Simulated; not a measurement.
Reactions of C₂H₁₀SiSn, SMILES `C[CH]([SiH3])[SnH3]`.

Program: an electronic-structure code. Geometries: PBE0-D4/def2-TZVP. ΔE: electronic, gas phase. CCSD(T)/CBS adds triple-zeta CCSD(T) − MP2 to the extrapolated MP2 energy (def2 sets, frozen cores). This one scheme is used for every species. DFT in def2-TZVPP. B3LYP here is the variant with VWN-RPA as its local correlation; programs differ in this. Elements past krypton have def2 core potentials. For I, In, Sn outer-core shells are correlated without core-valence functions, which leaves a few kJ/mol of doubt a bond. One conformer a species, not always the lowest.

```json
{"reaction": "`C[CH]([SiH3])[SnH3]` + `[OH][In]([SH])[O][SiH3]` → `[SiH3][O][In]([SH])[O][SiH3]` + `C[CH2][SnH3]`", "B3LYP-D4 (kJ/mol)": "-103", "CCSD/CBS(def2) (kJ/mol)": "-104"}
{"reaction": "`C[CH]([SiH3])[SnH3]` + `C=CCC` → `C=C[CH2][SnH3]` + `CC(C)[SiH3]`", "B3LYP-D4 (kJ/mol)": "0", "CCSD/CBS(def2) (kJ/mol)": "5"}
{"reaction": "`C[CH]([SiH3])[SnH3]` + `N[SiH3]` → `[SiH3][NH][SnH3]` + `CC[SiH3]`", "B3LYP-D4 (kJ/mol)": "-23", "CCSD/CBS(def2) (kJ/mol)": "-21"}
{"reaction": "`C[CH]([SiH3])[SnH3]` + `[SiH3]S` → `[SiH3][S][SnH3]` + `CC[SiH3]`", "B3LYP-D4 (kJ/mol)": "-88", "CCSD/CBS(def2) (kJ/mol)": "-84"}
{"reaction": "`C[CH]([SiH3])[SnH3]` + HI → `CC([SiH3])I` + `[SnH4]`", "B3LYP-D4 (kJ/mol)": "17", "CCSD/CBS(def2) (kJ/mol)": "22"}
{"reaction": "`C[CH]([SiH3])[SnH3]` + `CC(=O)O` → `CC(=O)O[SiH3]` + `C[CH2][SnH3]`", "B3LYP-D4 (kJ/mol)": "-82", "CCSD/CBS(def2) (kJ/mol)": "-81"}
```

Problem. Give the CCSD(T)/CBS values in the same order. (An estimate is asked.)

Solution. The program gave: -99, 5, -19, -82, 21, -78 kJ/mol.

Largest T1 diagnostic: 0.016, for `[OH][In]([SH])[O][SiH3]`.

Wall times of runs on species here (2 to 14 atoms): PBE0-D4/def2-TZVPP single point (17 runs), 0.35 to 9.5 s each on 2 to 4 threads, plus one NVIDIA H100 GPU for 2 of the runs; PBE0-D4/def2-TZVP vibrational analysis (14 runs), 3.6 s to 13 min each on 2 to 4 threads. They ran on various AMD EPYC, Arm Neoverse and Intel Xeon processors (where recorded). Some hosts and some GPUs were shared with other jobs. The program was a development build.
